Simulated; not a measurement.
A set of 12 reactions (ligand exchange), with CCSD(T)/CBS values in kJ/mol:

| reaction | ΔE |
| --- | --- |
| `C[B]([AlH2])[GeH3]` + `CC(C)N` → `CC(C)[NH][AlH2]` + `C[BH][GeH3]` | -124.2 |
| `CNBCl` + `CCNC` → `CCN(C)BCl` + CH₃NH₂ | -4.2 |
| `B[SiH2][SiH](C)Cl` + `OBF` → `B[SiH2]OBF` + `C[SiH2]Cl` | -82.2 |
| `F[SiH2][SiH3]` + `OCF` → `FCO[SiH2][SiH3]` + H–F | 43.0 |
| `CC[SiH](N)[SiH3]` + `S[SiH2]Cl` → `[SiH3]S[SiH2]Cl` + `CC[SiH2]N` | -66.5 |
| `C[B]([AlH2])[GeH3]` + CH₃NH₂ → `C[NH][GeH3]` + `C[BH][AlH2]` | 7.0 |
| `[CH3][Ge]([F])([F])[AlH2]` + `O[SiH](O)O` → `O[SiH](O)[O][AlH2]` + `[CH3][GeH]([F])[F]` | -141.1 |
| `F[SiH2][O][GeH2][Cl]` + `F[Si](F)(S)Cl` → `F[Si](F)(Cl)[S][GeH2][Cl]` + `O[SiH2]F` | -5.4 |
| `CN([SiH3])[SiH3]` + `[OH][Al]([OH])[Cl]` → `[OH][Al]([Cl])[O][SiH3]` + `CN[SiH3]` | -52.3 |
| `OC[CH2][GeH3]` + HCl → `[Cl][GeH3]` + `CCO` | -83.2 |
| `C#CC[SiH2]C` + `[OH][GeH3]` → `C[SiH2][O][GeH3]` + `C#CC` | -111.0 |
| `[CH3][AlH][CH2][GaH2]` + `N#CO` → `N#C[O][GaH2]` + `[CH3][AlH][CH3]` | -85.7 |

Gas-phase electronic energies from the program, PBE0-D4/def2-TZVP geometries. CCSD(T)/CBS is the MP2 limit (def2-TZVPP, def2-QZVPP) plus CCSD(T) − MP2 in def2-TZVPP, frozen cores. This one scheme is used for every species. Functionals use def2-TZVPP. B3LYP here is the variant with VWN-RPA as its local correlation; programs differ in this. For Ga, Ge outer-core shells are correlated without core-valence functions, which leaves a few kJ/mol of doubt a bond. Scalar relativity is left out up to krypton. One conformer a species, not always the lowest. Close contacts that the SMILES don't draw, and that count in the energies: Cl···B 2.25 Å in `B[SiH2][SiH](C)Cl`.

(1) Give the mean, mean absolute and largest difference (level minus CCSD(T)/CBS, kJ/mol) for: r2SCAN-D4, PBE0-D4, ωB97X-V, B2PLYP, PBE, B3LYP, HF/def2-TZVPP, MP2/def2-TZVPP, SCS-MP2/def2-TZVPP, HF/def2-QZVPP, MP2/def2-QZVPP, HF/CBS(def2), MP2/CBS(def2), CCSD/CBS(def2). (Best estimate.)

The largest T1 diagnostic in the set is 0.015, for `N#C[O][GaH2]` (customary mark 0.02).

CCSD(T)/CBS is a level of theory with its own doubt, and the functionals carry their triple-zeta basis error, so these figures describe this set and don't rank the functionals.

## Answers

(1) Computed: 
```csv
level,mean,mean absolute,largest
r2SCAN-D4,1.2,4.6,12.8
PBE0-D4,5.7,8.6,28.1
ωB97X-V,-0.7,3.7,-9.2
B2PLYP,-3.3,6.9,-13.1
PBE,9.3,12.1,34.6
B3LYP,-1.9,8.9,-15.5
HF/def2-TZVPP,-14.7,23.7,-73.9
MP2/def2-TZVPP,-3.3,4.0,-9.9
SCS-MP2/def2-TZVPP,-5.4,7.1,-15.2
HF/def2-QZVPP,-15.6,25.0,-77.0
MP2/def2-QZVPP,-3.5,3.9,-9.6
HF/CBS(def2),-15.7,25.2,-77.4
MP2/CBS(def2),-3.1,3.8,-10.9
CCSD/CBS(def2),-1.7,3.1,-12.4
```

Wall times of runs on species here (2 to 16 atoms): PBE0-D4/def2-TZVPP single point (46 runs), 0.15 to 20 s each on 2 to 4 threads, plus one NVIDIA H100 GPU for 3 of the runs; wB97X-V/def2-TZVPP single point (46 runs), 0.4 to 21 s each on 2 to 4 threads, plus one NVIDIA H100 GPU for 3 of the runs; PBE0-D4/def2-TZVP relaxation (46 runs), 0.65 to 94 s each on 2 to 4 threads, plus one NVIDIA H100 GPU for 4 of the runs; PBE0-D4/def2-TZVP vibrational analysis (37 runs), 1.2 s to 4.3 min each on 2 to 4 threads, plus one NVIDIA H100 GPU for 2 of the runs. They ran on various AMD EPYC, Arm Neoverse and Intel Xeon processors (where recorded). Some hosts and some GPUs were shared, so the times are rough. The program was a development build.
